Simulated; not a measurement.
Reactions of `[TeH]C1O[SiH2]1`.

Program: an electronic-structure code. Geometries: PBE0-D4/def2-TZVP. ΔE: electronic, gas phase. CBS: MP2 limit from def2 TZ/QZ plus the TZ coupled-cluster correction, frozen cores. This one scheme is used for every species, atoms too. Functionals use def2-TZVPP. No spin–orbit coupling; open shells (•) take unrestricted orbitals. Spin–orbit coupling would lower the free atoms: a little for C, O, Si; strongly for Te. def2 core potentials past Kr. For Se, Te outer-core shells are correlated without core-valence functions, so the limit isn't a true one: a few kJ/mol of doubt a bond, and 10 to 20 or more in all where bonds break to atoms. Scalar relativity is left out up to krypton. One conformer a species, not always the lowest.

```csv
reaction,ωB97X-V (kcal/mol)
`[TeH]C1O[SiH2]1` → C• + 4 H• + O• + Si• + Te•,612.1
`[TeH]C1O[SiH2]1` → `O=C[Te][SiH3]`,-17.6
`[TeH]C1O[SiH2]1` → `[TeH][SiH]1CO1`,-23.1
`[TeH]C1O[SiH2]1` + H–F → `FC1O[SiH2]1` + H₂Te,4.4
`[TeH]C1O[SiH2]1` + `[SiH3]C([SiH3])(Cl)Cl` → `[SiH3]C(Cl)(Cl)[TeH]` + `[SiH3]C1O[SiH2]1`,2.6
`[TeH]C1O[SiH2]1` + `C=CCF` → `C=CC[TeH]` + `FC1O[SiH2]1`,-3.8
`[TeH]C1O[SiH2]1` → `O[SiH]1C[Te]1`,-55.7
`[TeH]C1O[SiH2]1` + HCl → `ClC1O[SiH2]1` + H₂Te,4.0
`[TeH]C1O[SiH2]1` + `N[SiH2][SiH2][SeH]` → `[SeH][SiH2][TeH]` + `N[SiH2]C1O[SiH2]1`,-22.8
`[TeH]C1O[SiH2]1` + `CC[SiH2][SeH]` → `CC[SiH2][TeH]` + `[SeH]C1O[SiH2]1`,1.7
```

(1) Give the CCSD(T)/CBS values in the same order. (Estimate.)

Largest T1 diagnostic: 0.016, for `O=C[Te][SiH3]`.

Answers

(1) Computed: 613.3, -17.7, -22.6, 11.0, 1.8, -3.4, -59.2, 7.3, -23.0, 2.8 kcal/mol.

Wall-clock times of runs on species here (2 to 12 atoms): PBE0-D4/def2-TZVPP single point (20 runs), 0.15 to 5.5 s each on 2 to 4 threads; CCSD(T)/def2-TZVPP single point (20 runs), 0.25 s to 4 min each on 2 to 4 threads, plus one NVIDIA H100 GPU for one of the runs. They ran on various AMD EPYC, Arm Neoverse and Intel Xeon processors (where recorded). Some hosts and some GPUs were shared, so the times are rough. The program was a development build.
